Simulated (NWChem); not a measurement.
# CH₄GeN₂O; SMILES [NH2][Ge@@H]1[N]=C[O]1

```xyz
9

N     -0.0230     1.7994    -0.7445
Ge     0.0337     0.3686     0.3218
N      1.1544    -1.0487    -0.1604
C      0.0719    -1.7307    -0.3204
O     -1.0990    -1.1226    -0.1196
H     -0.5707     2.6143    -0.4957
H      0.0895     1.6906    -1.7457
H     -0.1945     0.8026     1.7712
H      0.0377    -2.7937    -0.6129
```
Atoms are numbered in this order, from 1.

Computed with NWChem. Geometry: optimised at PBE0/def2-SVP.

Question: Estimate the computed values for PBE/pcseg-1. Quantities: highest occupied level (eV); orbital gap (eV); dipole (D).

Answer: The highest occupied level (eV) is -5.88, the orbital gap (eV) is 4.92 and the dipole (D) comes out as 2.95.
